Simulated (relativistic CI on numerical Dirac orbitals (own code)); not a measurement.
**Inner-shell lines of Ra66+**

Computed by Dirac-Coulomb-Breit CI, KLI orbitals optimised for each configuration, QED by a radiative potential, valence Slater integrals scaled by 0.85 (own radial code, finite nucleus).

Configurations in the expansion (outside the closed core 2s2 2p6 3s2 3p6): 1s2.3d4, 1s.3d4.4p. Levels of other configurations are missing.

The table holds the strongest lines. The upper levels have an inner-shell vacancy. Auger decay, open to those above the ionisation limit, is not computed, and radiative decays to configurations outside the model are missing too. Absolute energies can be off by a few tenths of a per cent, and at this charge the scaling can make term splittings too narrow, so close lines can change order. LS names give the leading component, which can be well under half, for lower levels too. Brackets number the levels in order of energy.

```
   λ (Å)                  Upper              Lower   A (s⁻¹)  gA (s⁻¹)
0.118901   1s.3d4.4p 3G°_5 [41]   1s2.3d4 3F_4 [3]  1.58e+15  1.74e+16
0.118893   1s.3d4.4p 3I°_7 [62]  1s2.3d4 1I_6 [11]  1.58e+15  2.36e+16
0.118892   1s.3d4.4p 3H°_6 [61]  1s2.3d4 3H_5 [10]  1.42e+15  1.84e+16
0.118881  1s.3d4.4p 3I°_7 [140]  1s2.3d4 3H_6 [22]  1.58e+15  2.37e+16
0.118879  1s.3d4.4p 3G°_5 [166]  1s2.3d4 1G_4 [28]  1.58e+15  1.73e+16
0.118866  1s.3d4.4p 3G°_5 [272]  1s2.3d4 3F_4 [32]  1.60e+15  1.76e+16
0.118546  1s.3d4.4p 3G°_5 [121]   1s2.3d4 3F_4 [3]  2.08e+15  2.29e+16
0.118545  1s.3d4.4p 3F°_3 [132]   1s2.3d4 3F_3 [5]  3.04e+15  2.12e+16
0.118545  1s.3d4.4p 3G°_4 [134]   1s2.3d4 3F_3 [5]  2.97e+15  2.68e+16
0.118539  1s.3d4.4p 5D°_3 [193]   1s2.3d4 5D_2 [6]  3.13e+15  2.19e+16
0.118538  1s.3d4.4p 5F°_5 [203]   1s2.3d4 3H_4 [8]  2.16e+15  2.37e+16
0.118537  1s.3d4.4p 3F°_4 [266]  1s2.3d4 3F_4 [17]  2.97e+15  2.67e+16
0.118535  1s.3d4.4p 3G°_5 [268]  1s2.3d4 3F_4 [17]  3.10e+15  3.40e+16
0.118535  1s.3d4.4p 1F°_3 [280]  1s2.3d4 1D_2 [18]  3.17e+15  2.22e+16
0.118535  1s.3d4.4p 1I°_6 [224]  1s2.3d4 1I_6 [11]  2.30e+15  2.99e+16
0.118535  1s.3d4.4p 3H°_5 [247]  1s2.3d4 3G_4 [14]  3.00e+15  3.30e+16
0.118535  1s.3d4.4p 3G°_3 [265]  1s2.3d4 3F_2 [16]  2.92e+15  2.04e+16
0.118535  1s.3d4.4p 3H°_6 [221]  1s2.3d4 3H_5 [10]  1.74e+15  2.26e+16
0.118534  1s.3d4.4p 3D°_3 [269]  1s2.3d4 3F_4 [17]  2.97e+15  2.08e+16
0.118534  1s.3d4.4p 3I°_7 [229]  1s2.3d4 1I_6 [11]  2.93e+15  4.39e+16
 0.11853  1s.3d4.4p 3H°_6 [315]  1s2.3d4 3H_6 [22]  1.57e+15  2.04e+16
 0.11853  1s.3d4.4p 5F°_4 [306]  1s2.3d4 3F_3 [21]  2.73e+15  2.46e+16
 0.11853  1s.3d4.4p 5F°_5 [302]  1s2.3d4 5D_4 [20]  3.03e+15  3.34e+16
0.118527  1s.3d4.4p 3G°_5 [321]  1s2.3d4 3G_5 [23]  1.76e+15  1.94e+16
0.118526  1s.3d4.4p 5D°_4 [308]  1s2.3d4 5D_4 [20]  2.04e+15  1.84e+16
0.118526  1s.3d4.4p 3G°_3 [339]  1s2.3d4 3F_2 [25]  2.75e+15  1.92e+16
0.118526  1s.3d4.4p 3F°_4 [343]  1s2.3d4 3D_3 [26]  2.83e+15  2.54e+16
0.118526  1s.3d4.4p 1F°_3 [374]  1s2.3d4 1D_2 [31]  2.59e+15  1.81e+16
0.118526  1s.3d4.4p 3H°_6 [324]  1s2.3d4 3G_5 [23]  1.79e+15  2.33e+16
0.118525  1s.3d4.4p 3I°_7 [323]  1s2.3d4 3H_6 [22]  2.97e+15  4.45e+16
0.118525  1s.3d4.4p 1H°_5 [366]  1s2.3d4 1G_4 [28]  3.04e+15  3.34e+16
0.118521  1s.3d4.4p 3G°_4 [373]  1s2.3d4 3F_3 [29]  1.95e+15  1.76e+16
 0.11852  1s.3d4.4p 3G°_5 [381]  1s2.3d4 3F_4 [32]  3.39e+15  3.73e+16
0.118517  1s.3d4.4p 3F°_4 [384]  1s2.3d4 3F_4 [32]  2.63e+15  2.37e+16
0.118517  1s.3d4.4p 3D°_3 [391]  1s2.3d4 1D_2 [33]  2.90e+15  2.03e+16
```

Run time: the run behind this needed 0.79 s of wall time on one thread (processor not recorded).
